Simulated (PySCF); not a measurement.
C3H8O2Si, SMILES O=CCCO[SiH3] (GFN2-xTB optimised geometry):

```
14

O      3.243    -0.205    -0.004
C      2.542    -1.176     0.000
C      1.044    -1.176     0.000
C      0.452     0.231     0.000
O     -0.940     0.145    -0.012
Si    -2.042     1.334    -0.037
H      2.977    -2.196     0.004
H      0.696    -1.726    -0.879
H      0.694    -1.728     0.876
H      0.806     0.780    -0.880
H      0.791     0.774     0.890
H     -3.243     0.516    -0.045
H     -1.922     2.196     1.143
H     -1.891     2.174    -1.229
```

Level of theory: PBE0/def2-TZVP (PySCF 2.14.0).

Problem. What are the frontier orbital energies and the dipole moment?

Solution. HOMO-2 -8.93 eV, HOMO-1 -8.25 eV, HOMO -7.57 eV, LUMO -0.75 eV, LUMO+1 0.15 eV; dipole moment 1.72 D.

On the same geometry PBE/def2-TZVP (PySCF 2.14.0) gives HOMO-2 -7.42 eV, HOMO-1 -6.74 eV, HOMO -5.98 eV, LUMO -1.98 eV, LUMO+1 -0.72 eV; dipole moment 1.63 D.

Meta-Löwdin charges at PBE0/def2-TZVP: O1 -0.39, C2 0.29, C3 -0.26, C4 0.01, O5 -0.62, Si6 0.76, H7 0.07, H8 0.14, H9 0.14, H10 0.11, H11 0.11, H12 -0.10, H13 -0.12, H14 -0.12.
